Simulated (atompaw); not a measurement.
## Cr PAW (atompaw): all-electron and pseudo phase curves

chromium, PAW, made with atompaw 4.2.0.5 (LDA (PW92), scalar-relativistic). Core [Ar], reference 3d5 4s0 4p1. Waves: 4s (bound, empty): rc 2.45 bohr; 4s channel at 0.05 Ry: rc 2.45 bohr; 4p (bound): rc 3.00 bohr; 4p channel at 1.6 Ry: rc 3.00 bohr; 3d (bound): rc 1.90 bohr; 3d channel at 1.35 Ry: rc 1.90 bohr. Local part: troulliermartins scheme with l = 3 at 0 Ry, radius 2.65 bohr. Core correction: smooth core density matched at 2.80 bohr. Augmentation charge: besselshape compensation charge, radius 2.70 bohr; PAW radius 3.00 bohr; waves and projectors: custom rrkj vanderbiltortho.

The phase is arctan(r·u′/u) with u = r·R(r), unwrapped; energies in Ry, scanned from -2 to 5 Ry. A pole is an energy at which the radial function vanishes at the test radius. The pseudo phase is shifted by a multiple of π to meet the all-electron one at the reference energy, and phase errors are pseudo minus all-electron; the curves can meet again beyond the range given. Levels narrower than the energy grid can be missing from the lists of poles.

```tsv
channel	radius (bohr)	reference energy (Ry)	poles, all-electron	poles, pseudo	unbroken range about the reference energy with phases within 0.05 rad	phase error 1 Ry above the reference energy (rad)
s	3.01	-0.38	0.91	0.90, 2.50	below 2.1	-0.000
p	3.01	-0.14	1.69	1.69	below 3.4	-0.000
d	3.01	-0.33	-0.21, 3.10	-0.21, 3.10	the whole range	+0.000
```

Phases in the p channel:

```
E (Ry)  all-electron  pseudo
 -2.00         1.311   1.309
 -1.76         1.290   1.288
 -1.52         1.263   1.262
 -1.28         1.228   1.227
 -1.04         1.179   1.179
 -0.80         1.109   1.108
 -0.56         0.994   0.994
 -0.32         0.785   0.785
 -0.08         0.351   0.351
  0.16        -0.387  -0.387
  0.40        -0.948  -0.949
  0.64        -1.220  -1.221
  0.88        -1.363  -1.363
  1.12        -1.450  -1.450
  1.36        -1.510  -1.510
  1.60        -1.556  -1.556
  1.84        -1.593  -1.593
  2.08        -1.627  -1.627
  2.32        -1.659  -1.660
  2.56        -1.692  -1.694
  2.80        -1.728  -1.734
  3.04        -1.771  -1.783
  3.28        -1.826  -1.855
  3.52        -1.904  -1.978
  3.76        -2.028  -2.256
  4.00        -2.259  -3.098
  4.24        -2.753  -4.076
  4.48        -3.532  -4.412
  4.72        -4.046  -4.554
  4.96        -4.285  -4.637
```

The atompaw run behind this needed 6.6 s (wall time) on one thread (processor not recorded).
